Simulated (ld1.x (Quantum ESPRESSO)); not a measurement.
# Scattering properties, PAW potential for osmium (Os)

ld1.x (Quantum ESPRESSO) 7.5 input, shortened:

```
&input
   title='Os', zed=76., rel=1, dft='PBE', iswitch=3,
   config='[Xe] 4f14 5d6 6s2 6p0'
 /
 &inputp
   pseudotype=3, lpaw=.true., tm=.true., lloc=-2, rcloc=1.30,
   nlcc=.true., new_core_ps=.true., rcore=1.35,
   which_augfun='BG', rmatch_augfun=1.05
 /
6
6S  1  0   2.00   0.00  2.25  2.45  0.0
6S  1  0   0.00   3.85  2.25  2.45  0.0
5P  2  1   6.00   0.00  1.55  1.90  0.0
6P  3  1   0.00   0.00  1.55  1.90  0.0
5D  3  2   6.00   0.00  1.35  1.70  0.0
5D  3  2   0.00   3.00  1.35  1.70  0.0
 &test
   configts(1)='5p6 5d6 6s2 6p0'
 /
```

The phase is arctan(r·u′/u) with u = r·R(r), unwrapped; energies in Ry, scanned from -6 to 5 Ry. A pole is an energy at which the radial function vanishes at the test radius. The pseudo phase is shifted by a multiple of π to meet the all-electron one at the reference energy, and phase errors are pseudo minus all-electron; the curves can meet again beyond the range given. Levels narrower than the energy grid can be missing from the lists of poles.

```tsv
channel	radius (bohr)	reference energy (Ry)	poles, all-electron	poles, pseudo	unbroken range about the reference energy with phases within 0.05 rad	phase error 1 Ry above the reference energy (rad)
s	2.65	-0.45	1.74	1.74	the whole range	-0.000
p	2.65	-0.09	-3.68, 3.42	-3.68, 3.49	the whole range	+0.003
d	2.65	-0.46	-0.01	-0.01	the whole range	-0.000
```

Note: ghost state, extra bound levels that the all-electron valence spectrum of the same l lacks: s at -89.9 eV. A true bound ghost makes a file unfit for plane-wave use.

Phases in the s channel:

```csv
E (Ry),all-electron,pseudo
-6.00,1.405,1.403
-5.48,1.394,1.392
-4.96,1.381,1.380
-4.44,1.367,1.365
-3.92,1.348,1.347
-3.40,1.324,1.323
-2.88,1.291,1.290
-2.36,1.242,1.241
-1.84,1.159,1.158
-1.32,0.990,0.989
-0.80,0.508,0.508
-0.28,-0.645,-0.645
0.24,-1.222,-1.222
0.76,-1.418,-1.419
1.28,-1.515,-1.515
1.80,-1.577,-1.577
2.32,-1.624,-1.625
2.84,-1.668,-1.668
3.36,-1.714,-1.714
3.88,-1.771,-1.771
4.40,-1.854,-1.854
4.92,-2.005,-2.009
```

Cost: the run behind this took 1.5 s on one thread (processor not recorded).
